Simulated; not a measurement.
Values are calculated unless marked as measured or tabulated.
Isoelectronic series with 38 electrons, all held in the configuration [Kr] 5s2, which need not be the ground one along the series. Level of theory: Dirac Kohn-Sham, PBE, spin-unpolarised, spherical densities, point nucleus (a radial shooting solver on a logarithmic mesh with Libxc functionals). Total energies (hartree) and mean radii <r> (bohr):

ion,E (hartree),5s1/2,4p3/2,4p1/2
Sr,-3179.79759,4.333,1.579,1.545
Zr2+,-3598.04529,3.002,1.342,1.314
Mo4+,-4045.10956,2.418,1.175,1.151
Ru6+,-4521.14749,2.058,1.050,1.028
Pd8+,-5026.38491,1.805,0.9513,0.9301
Cd10+,-5561.09141,1.614,0.8709,0.8506
Sn12+,-6125.57214,1.463,0.8039,0.7841
Te14+,-6720.16461,1.340,0.7471,0.7276
Xe16+,-7345.23770,1.237,0.6980,0.6787
Ba18+,-8001.1920,1.149,0.6553,0.6360
Ce20+,-8688.4606,1.074,0.6176,0.5983
Nd22+,-9407.5112,1.007,0.5841,0.5647
Sm24+,-10158.8476,0.9490,0.5541,0.5346
Gd26+,-10943.0125,0.8969,0.5271,0.5074
Dy28+,-11760.5903,0.8502,0.5026,0.4826
Er30+,-12612.2110,0.8079,0.4802,0.4600
Yb32+,-13498.5534,0.7695,0.4598,0.4393
Hf34+,-14420.3501,0.7344,0.4410,0.4202
W36+,-15378.3926,0.7022,0.4236,0.4025
Os38+,-16373.5372,0.6725,0.4076,0.3861
Pt40+,-17406.7118,0.6450,0.3927,0.3707
Hg42+,-18478.9238,0.6194,0.3788,0.3564
Po46+,-20744.9440,0.5733,0.3536,0.3304

Estimate the row of Pb44+.

Answer. E (hartree) -19591.2694; 5s1/2 0.5956; 4p3/2 0.3658; 4p1/2 0.3430.

Timing: 24 timed runs behind this took 0.1 to 0.12 s of wall time each (median 0.11 s), on one thread (processor not recorded).
